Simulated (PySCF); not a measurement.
PBE against B3LYP for molecules with a metal or metalloid centre: HOMO–LUMO gap of the Kohn–Sham levels.

Values in eV, from PySCF. Where two bases are given, the first is that of PBE. B3LYP is a level with its own limits.

```csv
system,basis,PBE,B3LYP,PBE − B3LYP
[OH][Al]([OH])[NH][Si](O)(O)O singlet,def2-TZVP,5.25,6.99,-1.74
B(Cl)2(SiH3) singlet,def2-TZVP,4.01,5.79,-1.78
Al(Me)2(SMe) singlet,def2-TZVP,4.57,6.05,-1.48
C[Si](C)(O)[CH2][Al]([OH])[OH] singlet,def2-SVP,5.40,7.02,-1.62
Ge(F)(Br)(Et)2 singlet,def2-SVP,5.68,7.36,-1.68
Sn(H)2(Vi)2 singlet,def2-TZVP,5.11,6.77,-1.66
C[SiH2]C#C[SiH2]F singlet,def2-TZVP,4.94,6.60,-1.66
Sn(Cl)(Br)(Me)2 singlet,def2-TZVP,4.52,6.11,-1.59
B(Cl)(Me)(Vi) singlet,def2-TZVP,4.15,5.96,-1.81
Bi(H)(SiH3)2 singlet,def2-TZVP,4.80,6.03,-1.22
Si(All)(H)(Me)2 singlet,def2-SVP,5.36,7.08,-1.72
Si(F)(I)(OH)2 singlet,def2-TZVP,5.40,6.96,-1.56
F[SiH2]C[CH2][GeH3] singlet,def2-TZVP,6.43,8.10,-1.68
N[SiH2]N[SiH](F)F singlet,def2-TZVP,5.98,7.69,-1.70
Ge(Me)2(Vi)(OMe) singlet,def2-SVP,4.38,6.49,-2.11
Si(Me)2(Et)(Vi) singlet,def2-SVP,5.38,7.15,-1.77
Mg(F)(OH) singlet,def2-TZVP,4.48,6.28,-1.80
Si(H)(OMe)2(SMe) singlet,def2-SVP,5.25,6.97,-1.72
Al(H)(OH)(SH) singlet,def2-TZVP,5.09,6.58,-1.49
B(H)(Me)(SH) singlet,def2-TZVP,5.17,6.84,-1.67
B(H)(Cl)(Me) singlet,def2-TZVP,4.83,6.78,-1.94
C[Si](C)(O)O[SiH2]OB(O)O singlet,def2-SVP,6.72,8.50,-1.79
B(H)(OH)(OEt) singlet,def2-TZVP,6.98,8.79,-1.81
Zn(Me)(SeH) singlet,def2-TZVP,4.46,5.80,-1.34
```

The mean difference from B3LYP is -1.68 eV (median -1.69) and the mean absolute one 1.68 eV (median 1.69); PBE lies above in 0 and below in 24 of 24 cases. It is closest for Bi(H)(SiH3)2 singlet (-1.22), Zn(Me)(SeH) singlet (-1.34), Al(Me)2(SMe) singlet (-1.48) and furthest off for Ge(Me)2(Vi)(OMe) singlet (-2.11), B(H)(Cl)(Me) singlet (-1.94), B(H)(OH)(OEt) singlet (-1.81).
